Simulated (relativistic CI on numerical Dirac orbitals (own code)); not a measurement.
**One change at a time: Rn74+**

Base calculation: Dirac-Coulomb-Breit CI, separate exchange-only KLI orbitals for each configuration, model QED, unscaled Slater integrals.

Configuration list (outside the closed core [Ne]): 3s2, 3s 3p, 3p2, 3s 3d, 3d2, 3p 3d, 3p 4s, 3d 4s, 3s 4s, 3s 4p, 3s 4d, 3s 4f, 3s 5s, 3s 5p, 3s 5d, 4s2. Levels of other configurations are missing.

Variants: (1) non-relativistic limit. Shifts of the energy above 3s2 1S_0, in eV, for the lowest level and the first level of each name with at least 55 % of one term (blank where a level changes its place among those of its configuration and J or its character, or is not in the variant):

```
      Level     Base      Δ(1)
   3s2 1S_0     0.00      0.00
3s 3p 3P°_0   179.34    -43.61
3s 3p 3P°_1   199.35    -63.62
   3p2 3P_0   426.42   -114.43
3s 3p 3P°_2   941.88   -806.15
3s 3p 1P°_1   987.35   -795.88
   3p2 3P_1  1171.02   -859.03
 3s 3d 3D_1  1200.41   -823.50
 3s 3d 3D_2  1220.94   -844.03
 3s 3d 3D_3  1366.70   -989.79
 3s 3d 1D_2  1387.35   -971.33
3p 3d 3F°_2  1392.69   -870.26
   3p2 3P_2  1941.60  -1629.60
   3p2 1S_0  1965.61  -1605.75
3p 3d 3P°_0  2184.80  -1637.53
3p 3d 3P°_1  2185.19  -1637.92
3p 3d 3F°_4  2324.67  -1802.25
3p 3d 3D°_3  2360.55          
3p 3d 1P°_1  2376.47  -1785.15
   3d2 3F_2  2418.07  -1657.25
   3d2 3P_0  2451.48  -1670.86
   3d2 3F_3  2579.10  -1818.28
```

At this charge energies of transitions that change n are usually good to better than 1 %, and those within a shell (Δn = 0) to a few per cent.

Ionisation energy from the two ground configurations alone: base 10122.9 eV. The NIST ASD value (theoretical) is 10120 eV.

LS names give the leading component of a level, which can be under half, so a name can repeat, a term be missing and a line seem to break the LS rules.

Run times: of two timed runs behind this, the shorter took 0.27 s of wall time and the longer 0.64 s, on one thread (processor not recorded).
